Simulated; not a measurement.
Isolated molecules relaxed with PBE0-D4/def2-TZVP; ΔE leaves out vibrations. CBS: MP2 limit from def2 TZ/QZ plus the TZ coupled-cluster correction, frozen cores. This one scheme is used for every species. DFT in def2-TZVPP. One conformer a species, not always the lowest.

Reaction (ligand exchange at a B–C bond): `CC#CBO` + `C=C(N)S` → `C=C(N)SBO` + `C#CC`

Task: Is it downhill or uphill in electronic energy at CCSD(T)/CBS, and by how much? (Best estimate.)

Result: Computed: Downhill: ΔE = -44.0 kJ/mol.

Task: What do these levels give: PBE-D4, PBE0-D4, PBE0, HF/def2-TZVPP, MP2/def2-TZVPP, HF/def2-QZVPP? (An estimate is asked.)

Result: The calculation gave: PBE-D4 -42.0, PBE0-D4 -42.0, PBE0 -37.8, HF/def2-TZVPP -23.5, MP2/def2-TZVPP -45.4, HF/def2-QZVPP -22.2 kJ/mol.

Largest T1 diagnostic among the species: 0.014.

In def2-TZVPP, CCSD(T) changes the Hartree–Fock value by −20.5 kJ/mol (the triples alone add −3.9 kJ/mol) and MP2 changes it by −21.9 kJ/mol. The D4 term adds −7.9 kJ/mol with B3LYP and −4.2 kJ/mol with PBE0; it sums over pairs of atoms, weighted by their polarisabilities, and B3LYP, whose exchange is more repulsive, gets the larger term.

B3LYP here is the variant with VWN-RPA as its local correlation; programs differ in this.

Wall times of runs on species here (7 to 12 atoms): PBE-D4/def2-TZVPP single point (4 runs), 0.7 to 3.1 s each; PBE0-D4/def2-TZVP vibrational analysis (3 runs), 21 s to 2 min each. They ran on 2 to 4 threads of AMD EPYC 9R45 or Arm Neoverse V1. The hosts were shared, so the times are rough. The program was a development build.
